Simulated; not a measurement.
## Abstraction of Cl: C2H5AlCl2 + C2H3Sn → C2H5AlCl + C2H3ClSn

Gas-phase species: C2H5AlCl2 (ethylaluminum dichloride) `C[CH2][Al]([Cl])[Cl]`, singlet; C2H3Sn `C#[C][SnH2]`, doublet; C2H5AlCl `C[CH2][Al][Cl]`, doublet; C2H3ClSn `C#[C][SnH2][Cl]`, singlet. A radical takes Cl: the energy is the difference in strength between the Al–Cl bond broken and the Sn–Cl bond made.

Shapes, held fixed at every level: PBE0-D4/def2-TZVP. Flexible molecules stand in one conformer, not always the lowest. Programs: an electronic-structure code. Electronic energies: no zero-point or thermal term.

```tsv
level	kind	ΔE (kJ/mol)	less CCSD(T)/def2-TZVPP
MP2/def2-TZVPP	perturbation theory	+104.1	-6.9
SPW92/def2-TZVPP	LDA	+103.4	-7.6
PBE-D4/def2-TZVPP	GGA	+100.3	-10.7
r2SCAN0-D4/def2-TZVPP	global hybrid	+111.8	+0.8
B2PLYP/def2-TZVPP	double hybrid	+110.2	-0.8
CCSD(T)/def2-SVP	coupled cluster or CI	+119.8	+8.8
CCSD/def2-SVP	coupled cluster or CI	+120.6	+9.6
CCSD(T)/def2-TZVPP	coupled cluster or CI	+111.0	0.0
```

The highest level, CCSD(T)/def2-TZVPP, gives ΔE = +111.0 kJ/mol; the levels span +100.3 to +120.6. The column of differences is taken from that level and isn't an error. No measured value is set beside it here. Spin contamination: C2H3Sn (⟨S²⟩ up to 0.79). Open shells run unrestricted. For atoms past krypton def2 sets carry core potentials with scalar relativity. Outer-core shells of Sn are correlated, in sets that cover them unevenly.

Run times: 26 timed runs behind this (inputs of 6 to 10 atoms) needed 1.4 s to 3.2 min of wall time each (median 6 s), on 2 to 4 threads of AMD EPYC 7R13 or Intel Xeon Platinum 8259CL (where recorded), plus one NVIDIA H100 GPU for 2 of the runs. Some hosts and some GPUs were shared with other jobs. The program was a development build.
